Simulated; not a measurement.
Results of a calculation; reference values are marked as such.
Species: Nd VI. Configuration: [Kr] 4d10 4f2 5s2 5p5 (the NIST ground configuration).

Code: a radial shooting solver on a logarithmic mesh with Libxc functionals. Model: scalar-relativistic Kohn-Sham, PBEsol, spin-polarised, spherical densities, finite nucleus; open shells are filled with parallel spins first (spin-orbit coupling, left out, can overturn this in heavy ions); Fermi nuclear charge, rms radius 4.9123 fm.

Energy parts (eV):
| part | energy |
|---|---|
| total | -261624.96 |
| kinetic | 278419.82 |
| electron-nucleus | -631834.42 |
| Hartree | 97675.12 |
| exchange-correlation | -5885.48 |

Orbitals (lengths in bohr, moments of r in powers of bohr; <r^-3> diverges for s and p1/2; r(max) is where P^2 peaks):
orbital,occ.,eigenvalue (eV),r(max),<r^-3>
1s up,1,-43445.87,0.01510,-
1s down,1,-43445.78,0.01510,-
2s up,1,-7085.017,0.08553,-
2s down,1,-7084.959,0.08553,-
2p up,3,-6342.057,0.06894,9010
2p down,3,-6341.978,0.06894,9010
3s up,1,-1592.369,0.2439,-
3s down,1,-1591.591,0.2439,-
3p up,3,-1358.028,0.2389,1833
3p down,3,-1357.246,0.2388,1834
3d up,5,-1032.400,0.1961,250.2
3d down,5,-1031.778,0.1961,250.4
4s up,1,-371.4859,0.5642,-
4s down,1,-369.5490,0.5641,-
4p up,3,-294.2812,0.5884,405.7
4p down,3,-292.3397,0.5883,405.6
4d up,5,-184.3518,0.6151,46.26
4d down,5,-182.3810,0.6150,46.27
5s up,1,-98.2937,1.273,-
5s down,1,-96.3737,1.275,-
5p up,3,-77.0967,1.407,72.20
5p down,2,-75.3690,1.412,70.80
4f up,2,-66.2451,0.6340,6.278
4f down,0,-64.2173,0.6338,6.277

The highest occupied level is 4f up at -66.245 eV. Summed over all electrons, <r^2> = 30.06 bohr^2, which gives a Langevin (diamagnetic) susceptibility term of -23.8 x 10^-6 cm^3/mol. The electron density at the nucleus is 4.718e+05 e/bohr^3 (large components only).

The run behind this took 0.24 s on one thread (processor not recorded).
